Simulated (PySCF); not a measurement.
Delta-SCF ions had no search for a lower state. Excitations are Tamm–Dancoff values on a coarser integration grid. The basis has no diffuse functions, so Rydberg states are missing or too high.

Cartesian coordinates (Å):
```xyz
10

C     -1.1966    -0.0074     0.7664
Si     0.2486    -0.0715    -0.3883
O      1.1300     1.3244    -0.2916
O      1.1537    -1.3597     0.0949
H     -1.7473    -0.9498     0.7557
H     -0.8569     0.1759     1.7879
H     -1.8816     0.7951     0.4863
H     -0.1662    -0.2300    -1.8078
H      1.2967     1.8077    -1.1030
H      2.0195    -1.4847    -0.3006
```
Charge 0, multiplicity 1.

Task: What vertical ionisation energy (Delta-SCF), T1 excitation (TDA), brightest of the four lowest singlets (TDA), S1 oscillator strength, S1–T1 gap (TDA), HOMO–LUMO gap, HOMO and total energy does ωB97X-D3(BJ)/def2-TZVP // B3LYP-D3(BJ)/def2-TZVP (PySCF 2.14.0) give?

Result: 
```
Property                                           Result
-------------------------------------------  ------------
vertical ionisation energy (Delta-SCF)           10.97 eV
T1 excitation (TDA)                               7.83 eV
brightest of the four lowest singlets (TDA)       9.28 eV
S1 oscillator strength                              0.011
S1–T1 gap (TDA)                                   0.38 eV
HOMO–LUMO gap                                    13.52 eV
HOMO                                            -10.90 eV
total energy                                 -481.9392 Ha
```
